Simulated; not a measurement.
Computed with an electronic-structure code on PBE0-D4/def2-TZVP structures; ΔE is electronic, products minus reactants. CCSD(T)/CBS adds triple-zeta CCSD(T) − MP2 to the extrapolated MP2 energy (def2 sets, frozen cores). This one scheme is used for every species. Functionals use def2-TZVPP. B3LYP here is the variant with VWN-RPA as its local correlation; programs differ in this. Each species was taken in one conformer, which may not be the lowest.

`NB(Cl)CO` + H₂ → `OCBCl` + NH₃  (hydrogenolysis of a B–N bond)

Task: Is it downhill or uphill in electronic energy at CCSD(T)/CBS, and by how much? (Estimate.)

Result: the program gave: Uphill: ΔE = +26.2 kcal/mol.

Task: What do these levels give: PBE-D4, PBE0-D4, B3LYP-D4, ωB97X-V, B2PLYP, B3LYP, SCS-MP2/def2-TZVPP, CCSD/def2-TZVPP, HF/def2-QZVPP, SCS-MP2/def2-QZVPP, HF/CBS(def2), MP2/CBS(def2)? (Estimate.)

Result: Computed: PBE-D4 26.4, PBE0-D4 26.2, B3LYP-D4 26.9, ωB97X-V 26.3, B2PLYP 26.1, B3LYP 25.1, SCS-MP2/def2-TZVPP 26.7, CCSD/def2-TZVPP 25.6, HF/def2-QZVPP 22.9, SCS-MP2/def2-QZVPP 26.6, HF/CBS(def2) 22.9, MP2/CBS(def2) 27.6 kcal/mol.

Largest T1 diagnostic among the species: 0.011.

In def2-TZVPP, CCSD(T) changes the Hartree–Fock value by +3.2 kcal/mol (the triples alone add +0.8 kcal/mol) and MP2 changes it by +4.6 kcal/mol. The D4 term adds +1.8 kcal/mol with B3LYP and +1.0 kcal/mol with PBE0; it sums over pairs of atoms, weighted by their polarisabilities, and B3LYP, whose exchange is more repulsive, gets the larger term.

Wall-clock times of runs on species here (2 to 10 atoms): PBE0-D4/def2-TZVPP single point (4 runs), 0.05 to 3.3 s each; MP2/def2-QZVPP single point, 17 s. They ran on 2 threads of AMD EPYC 7R13 or Arm Neoverse V1 (where recorded). Some hosts were shared, and the program was a development build.
